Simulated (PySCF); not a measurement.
Input for PySCF:
```python
from pyscf import gto, scf

mol = gto.M(
    atom='''
S    -0.00000000   -0.00000000   -0.07826331
H     0.00000000    0.00000000    1.25221295
''',
    basis='aug-cc-pvdz',
    spin=1,
    verbose=5,
)

mf = scf.UHF(mol)
mf.kernel()
mf.analyze()
```

What is the computed dipole moment (PySCF with HF/aug-cc-pVDZ)?

0.90 D

What HOMO energy does HF/aug-cc-pVDZ give?

-10.30 eV

What is the computed number of basis functions (HF/aug-cc-pVDZ)?

36

These values belong to the state on which the SCF converged, which isn't shown to be the lowest.
